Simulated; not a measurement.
Reaction (formal exchange of groups at the Se–B bond): `C[Se]B(O)O` + `CO[SiH2]F` → `CO[SiH](F)[Se]C` + `OBO`

Calculated with an electronic-structure code (gas phase, PBE0-D4/def2-TZVP geometries, no zero-point term in ΔE). CCSD(T)/CBS is the MP2 limit (def2-TZVPP, def2-QZVPP) plus CCSD(T) − MP2 in def2-TZVPP, frozen cores. This one scheme is used for every species. For Se outer-core shells are correlated without core-valence functions, which leaves a few kJ/mol of doubt a bond. Scalar relativity is left out up to krypton. Each species was taken in one conformer, which may not be the lowest.

`C[Se]B(O)O`:

```xyz
10

C    -1.244   -1.314    0.374
Se   -0.076   -0.132    1.394
B     0.769    0.808   -0.103
O     0.414    0.485   -1.373
O     1.706    1.778    0.100
H    -0.646   -1.954   -0.270
H    -1.936   -0.722   -0.219
H    -1.790   -1.915    1.098
H     0.893    1.011   -2.021
H     1.910    1.956    1.020
```

`CO[SiH2]F`:

Z-matrix (Å, degrees):
```
C
O 1 1.412
H 1 1.094 2 110.6
H 1 1.091 2 108.3 3 119.2
H 1 1.096 2 111.7 3 -121.3
Si 2 1.623 1 125.2 3 82.5
F 6 1.598 2 111.1 1 -70.1
H 6 1.474 2 106.8 1 172.1
H 6 1.483 2 110.6 1 47.2
```

`CO[SiH](F)[Se]C`:

Cartesian coordinates in Å:
```
C 0.292 -2.557 -0.110
O 1.189 -1.491 -0.342
Si 0.791 0.074 -0.492
F 2.155 0.827 -0.804
Se -0.176 0.803 1.407
C -0.966 2.418 0.626
H -0.380 -2.700 -0.963
H 0.880 -3.465 0.028
H -0.311 -2.384 0.787
H -0.112 0.349 -1.636
H -0.210 3.193 0.529
H -1.408 2.190 -0.342
H -1.745 2.743 1.312
```

`OBO`:

Cartesian coordinates in Å:
```
O -0.589 -0.648 -0.654
B 0.163 -0.046 0.311
O 0.511 1.254 0.165
H -0.784 -1.567 -0.461
H 0.530 -0.627 1.292
H 0.170 1.634 -0.652
```

| species | CCSD(T)/CBS(def2) energy (Eh) |
| --- | --- |
| `C[Se]B(O)O` | -2617.04653 |
| `CO[SiH2]F` | -505.20189 |
| `CO[SiH](F)[Se]C` | -2945.20041 |
| `OBO` | -177.05255 |

(1) Work out ΔE.

Largest T1 diagnostic among the species: 0.013.

Answers

(1) ΔE = (-2945.20041) + (-177.05255) − (-2617.04653) − (-505.20189) = -0.00454 Eh = -11.9 kJ/mol.

The D4 term adds −4.0 kJ/mol with B3LYP and −2.4 kJ/mol with PBE0; it sums over pairs of atoms, weighted by their polarisabilities, and B3LYP, whose exchange is more repulsive, gets the larger term.

B3LYP here is the variant with VWN-RPA as its local correlation; programs differ in this.

Wall times of runs on species here (6 to 13 atoms): PBE0-D4/def2-TZVPP single point (4 runs), 2.4 to 6.5 s each on 2 threads, plus one NVIDIA H100 GPU for one of the runs; CCSD(T)/def2-TZVPP single point (4 runs), 3.8 to 97 s each on 2 threads, plus one NVIDIA H100 GPU for 2 of the runs; CCSD(T)/def2-QZVPP single point, 23 s on one NVIDIA H100 GPU, with 2 threads; PBE0-D4/def2-TZVP vibrational analysis, 2.1 min on 2 threads. The processor was AMD EPYC 7R13 (where recorded). Some hosts and some GPUs were shared with other jobs. The program was a development build.
